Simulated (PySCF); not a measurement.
BrGe, SMILES [Ge][Br] (connectivity only; charge and spin as stated), charge +1, multiplicity 1. Heavy atoms are numbered as in [Ge:1][Br:2].

Geometry: B3LYP-D3(BJ)/def2-TZVP. The multiplicity is an assumed one; other spin states were not compared.

The numbers are results of PBE0/def2-TZVPD in PySCF, not measurements.

Mulliken values depend strongly on the basis, most of all with diffuse functions as here. ESP charges are fitted to the potential on shells at 1.4 to 2.0 van der Waals radii. Atomic charges (e), one atom of each kind:

| atom | meta-Löwdin | Mulliken | ESP fit | IAO |
|---|---|---|---|---|
| Ge1 | [?] | 0.93 | 0.80 | 0.91 |
| Br2 | [?] | 0.07 | 0.20 | 0.09 |

Task: Fill in the missing entries. (The exact figures need the calculation; the answer reports its results.)

Result: 
- Ge1, meta-Löwdin: 0.90
- Br2, meta-Löwdin: 0.10
